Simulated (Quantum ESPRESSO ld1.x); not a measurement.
Species: Lr XXIV. Configuration: [Xe] 4f14 5d10 5f1 6s1. Calculated with ld1.x of Quantum ESPRESSO 7.5: Dirac Kohn-Sham, PW91, spin-unpolarised, spherical densities, point nucleus; open shells fill j = l - 1/2 first. Some entries of the table are withheld. Estimate them.

| orbital | occ. | eigenvalue (eV) | <r^2> (bohr^2) |
|---|---|---|---|
| 1s1/2 | 2 | -154427.202 | 0.0001856 |
| 2s1/2 | 2 | -30625.626 | 0.002683 |
| 2p1/2 | 2 | -29627.017 | 0.001798 |
| 2p3/2 | 4 | -22779.927 | 0.002953 |
| 3s1/2 | 2 | -8418.998 | 0.01751 |
| 3p1/2 | 2 | -7970.727 | 0.01555 |
| 3p3/2 | 4 | -6345.707 | 0.02155 |
| 3d3/2 | 4 | -5679.829 | 0.01593 |
| 3d5/2 | 6 | -5376.285 | 0.01749 |
| 4s1/2 | 2 | -2686.528 | 0.07918 |
| 4p1/2 | 2 | -2479.304 | 0.07791 |
| 4p3/2 | 4 | -2029.438 | 0.1028 |
| 4d3/2 | 4 | -1714.482 | (1) |
| 4d5/2 | 6 | -1636.060 | (2) |
| 4f5/2 | 6 | -1222.558 | 0.09386 |
| 4f7/2 | 8 | -1200.202 | 0.09714 |
| 5s1/2 | 2 | -1036.543 | 0.3066 |
| 5p1/2 | 2 | -948.133 | 0.3214 |
| 5p3/2 | 4 | -819.363 | 0.4098 |
| 5d3/2 | 4 | -689.037 | (3) |
| 5d5/2 | 6 | -668.144 | (4) |
| 6s1/2 | 1 | -523.062 | (5) |
| 5f5/2 | 1 | -510.996 | 0.5837 |
| 5f7/2 | 0 | -505.983 | 0.5975 |

Answer. 
(1) 4d3/2 <r^2> (bohr^2): 0.09909
(2) 4d5/2 <r^2> (bohr^2): 0.1064
(3) 5d3/2 <r^2> (bohr^2): 0.4556
(4) 5d5/2 <r^2> (bohr^2): 0.4831
(5) 6s1/2 <r^2> (bohr^2): 0.9922

The run behind this needed 2 s of wall time on one thread (processor not recorded).
